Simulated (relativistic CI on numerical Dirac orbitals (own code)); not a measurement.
## Cf⁷⁹⁺: q coefficients and field-shift factors

Calculated at this level of theory: Dirac-Coulomb-Breit CI, orbitals from a KLI potential per configuration, derivatives by finite differences, unscaled Slater integrals, QED left out (own radial code, finite nucleus).

CI space (outside the closed core [Ne]): 3s2 3p6 3d, 3s2 3p5 3d2, 3s 3p6 3d2, 3s2 3p6 4s, 3s2 3p6 4p, 3p6 3d3, 3p5 3d4. Double excitations out of closed p, d and f shells are left out; levels of such configurations are missing from the list, as are those of other unlisted configurations, and high levels can miss mixing partners.

With x = (α/α₀)² − 1 an excitation energy changes as ω = ω₀ + qx; K = 2q/ω₀ is the relative enhancement. Terms are leading LS components, so labels can repeat. The field-shift factor is F = δν/δ⟨r²⟩ for the transition from the lowest level.

Lowest level 3s2 3p6 3d 2D_3/2.

| Level | ω₀ (cm⁻¹) | q (cm⁻¹) | K | F (GHz/fm²) |
| --- | --- | --- | --- | --- |
| 3s2 3p6 3d 2D_5/2 | 2291067 | 2.381e+06 | 2.08 | 240 |
| 3s2 3p5 3d2 4D°_3/2 | 2994440 | 329300 | 0.22 | 191 |
| 3s2 3p5 3d2 4D°_1/2 | 3050483 | 358900 | 0.235 | 195 |
| 3s2 3p5 3d2 4F°_5/2 | 3075630 | 323700 | 0.211 | 193 |
| 3s2 3p5 3d2 2G°_7/2 | 3086250 | 302600 | 0.196 | 191 |
| 3s2 3p5 3d2 2P°_3/2 | 3386749 | 362100 | 0.214 | 200 |
| 3s2 3p5 3d2 4D°_5/2 | 5209921 | 2.696e+06 | 1.03 | 429 |
| 3s2 3p5 3d2 4G°_9/2 | 5246804 | 2.669e+06 | 1.02 | 429 |
| 3s2 3p5 3d2 4F°_7/2 | 5296929 | 2.687e+06 | 1.01 | 432 |
| 3s2 3p5 3d2 4D°_3/2 | 5351703 | 2.706e+06 | 1.01 | 431 |
| 3s2 3p5 3d2 4P°_5/2 | 5366492 | 2.693e+06 | 1 | 432 |
| 3s2 3p5 3d2 2H°_11/2 | 5367255 | 2.65e+06 | 0.987 | 432 |
| 3s2 3p5 3d2 2G°_7/2 | 5392078 | 2.676e+06 | 0.993 | 432 |

At this charge energies of transitions that change n are usually good to better than 1 %, and those within a shell (Δn = 0) to a few per cent.
